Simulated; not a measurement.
The lawrencium ion Lr3+, 100 electrons, occupied as [Rn] 5f14.

Method: non-relativistic Kohn-Sham, LDA (Slater exchange, Perdew-Wang correlation), spin-unpolarised, spherical densities, point nucleus; relativity is left out, which matters for an element this heavy; computed with a radial shooting solver on a logarithmic mesh with Libxc functionals.

Energy parts (hartree):
total: -33550.1393
kinetic: 33541.9468
electron-nucleus: -79553.8855
Hartree: 12974.5889
exchange-correlation: -512.7895

Orbitals (lengths in bohr, moments of r in powers of bohr; r(90%) holds 90 % of the orbital's charge):
orbital  occ.  eigenvalue (hartree)      <r^2>      <r>  r(90%)       <r^4>
1s          2             -4665.909  0.0002876  0.01468  0.0261   2.081e-07
2s          2             -828.5945   0.004378  0.06116  0.0935  0.00003195
2p          6             -804.9479   0.003204  0.05149  0.0829  0.00001966
3s          2             -217.0659    0.02593   0.1509   0.219   0.0009917
3p          6             -205.1589    0.02351   0.1427   0.212   0.0008497
3d         10             -182.8340    0.01759   0.1231   0.189   0.0005290
4s          2             -58.42795     0.1121   0.3159   0.448     0.01767
4p          6             -52.70361     0.1111   0.3135   0.449     0.01772
4d         10             -41.94775     0.1072   0.3059   0.449     0.01732
4f         14             -26.85253    0.09441   0.2859   0.436     0.01511
5s          2             -13.50108     0.4470   0.6327   0.890      0.2786
5p          6             -11.12212     0.4784   0.6531   0.926      0.3248
5d         10              -6.86592     0.5670   0.7070    1.02      0.4802
5f         14              -1.74127      1.008   0.9192    1.43       1.939
6s          2              -2.54532      2.281    1.430    2.03       7.481
6p          6              -1.87950      2.847    1.594    2.29       11.98

The highest occupied level is 5f at -47.382 eV. The density falls to 0.001 e/bohr^3 at r = 3.29 bohr. The electron density at the nucleus is 7.907e+05 e/bohr^3. Summed over all electrons, <r^2> = 48.88 bohr^2, which gives a Langevin (diamagnetic) susceptibility term of -38.7 x 10^-6 cm^3/mol.

Cost: the run behind this took 0.13 s of wall time on one thread (processor not recorded).
